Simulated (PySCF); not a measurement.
Several orderings of computed values.

All species are isolated and taken at one optimised geometry, non-relativistic unless stated. Electronic properties by PySCF.

The conformers computed, where there is a choice (atom-mapped SMILES and torsion angles):
- `[H]/[N:6]=[CH:5]/[C@H:4]([CH2:3][CH2:2][CH3:1])[C@@H:7]1[CH2:8][SiH2:9]1`: C1–C2–C3–C4 64°, C2–C3–C4–C5 61°, C3–C4–C5–N6 23°, C3–C4–C7–C8 -69°
- `[CH2:1]=[CH:2][C@:3]([F:4])([C:5]#[C:6][CH3:7])[CH:8]([CH3:9])[CH3:10]`: C1–C2–C3–F4 1°, C2–C3–C8–C9 -58°
- `[CH:1]#[C:2][SiH2:3][Si@:4]([OH:5])([CH:6]=[CH2:7])[CH:8]=[O:9]`: C2–Si3–Si4–O5 -173°, Si3–Si4–C6–C7 119°, Si3–Si4–C8–O9 -117°, H–O5–Si4–Si3 139°
- `[CH2:1]=[CH:2][C@@:3]([CH:4]=[O:5])([CH2:6][SiH3:7])[C:8](=[CH2:9])[CH3:10]`: C1–C2–C3–C4 169°, C2–C3–C4–O5 3°, C2–C3–C6–Si7 -56°, C2–C3–C8–C9 -120°
- `[CH3:1][CH:2]([CH3:3])[C:4]1=[CH:5][CH:6]=[CH:7][C@:8]1([CH3:9])[F:10]`: C1–C2–C4–C5 93°
- `[CH2:1]=[CH:2][CH2:3][C:4]1=[C:5]([F:6])[C@@H:7]1[CH2:8][CH2:9][CH3:10]`: C1–C2–C3–C4 112°, C2–C3–C4–C5 68°, C5–C7–C8–C9 -146°, C7–C8–C9–C10 -178°
- `[CH3:1][C:2]#[C:3][C@@:4]([CH3:5])([NH:6][CH3:7])[SiH2:8][CH3:9]`: C3–C4–N6–C7 -64°, C3–C4–Si8–C9 179°

The conformers of `C1=C[Si]2(CC1)CCOCC2`, `F[C@@H]1[SiH2]C=C[SiH2][C@@H]1C(Cl)Cl` and `COC1=C[C@H](C2CC2)[SiH2]C1` aren't listed.

(1) Rank by HOMO energy, highest first (PBE0/pcSseg-1 at GFN2-xTB geometries).
A. `C=C[C@](F)(C#CC)C(C)C`
B. `[SiH2]1CC(OC)=C[C@@H]1C1CC1`
C. `F[C@@H]1[SiH2]C=C[SiH2][C@@H]1C(Cl)Cl`
D. `C#C[SiH2][Si@](O)(C=C)C=O`
E. `C1=C[Si]2(CC1)CCOCC2`
F. `[H]/N=C/[C@H](CCC)[C@@H]1C[SiH2]1`

(2) Give the two extremes of that set in hartree.

(3) Rank by smallest rotational constant, lowest first (GFN2-xTB).
A. `CC(C)C1=CC=C[C@]1(C)F`
B. `C=C[C@@](C=O)(C[SiH3])C(=C)C`
C. `CC#C[Si@]1(C#N)C[Si@@H](F)C1`
D. `C#C[SiH2][Si@](O)(C=C)C=O`
E. `C=CCC1=C(F)[C@@H]1CCC`

(4) Rank by HOMO–LUMO gap, highest first (PBE0/pcSseg-1 at GFN2-xTB geometries).
A. `C=C[C@@](C=O)(C[SiH3])C(=C)C`
B. `[C@H](CCC)(/C=N/[H])[C@H]1[SiH2]C1`
C. `COC1=C[C@H](C2CC2)[SiH2]C1`
D. `C=CCC1=C(F)[C@@H]1CCC`
E. `CC#C[C@@](C)(NC)[SiH2]C`

(5) Rank by dipole moment, lowest first (PBE0/pcSseg-1 at GFN2-xTB geometries).
A. `CC#C[Si@]1(C#N)C[Si@@H](F)C1`
B. `C[C@@]1(F)C(=CC=C1)C(C)C`
C. `C#C[SiH2][Si@](O)(C=C)C=O`
D. `N(=C\[C@H](CCC)[C@@H]1C[SiH2]1)/[H]`
E. `CC#C[C@@](C)(NC)[SiH2]C`
F. `C=C[C@@](C=O)(C[SiH3])C(=C)C`

Results:

(1) B (-6.30 eV), F (-6.77 eV), D (-6.90 eV), E (-7.18 eV), A (-7.36 eV), C (-8.12 eV).

(2) `F[C@@H]1[SiH2]C=C[SiH2][C@@H]1C(Cl)Cl`: -0.299 Eh; `COC1=C[C@H](C2CC2)[SiH2]C1`: -0.231 Eh.

(3) C (0.434 GHz), E (0.603 GHz), D (0.679 GHz), B (0.792 GHz), A (0.937 GHz).

(4) E (7.43 eV), C (7.17 eV), D (6.84 eV), B (6.55 eV), A (6.38 eV).

(5) E (0.99 D), D (1.49 D), B (1.67 D), C (1.99 D), F (2.55 D), A (5.83 D).

Time and hardware: 11 timed runs behind this (PBE0/pcSseg-1 NMR shielding; inputs of 17 to 24 atoms) took 45 s to 2.3 min of wall time each (median 70 s), on one thread of various Arm Neoverse processors. The hosts were shared with other jobs.
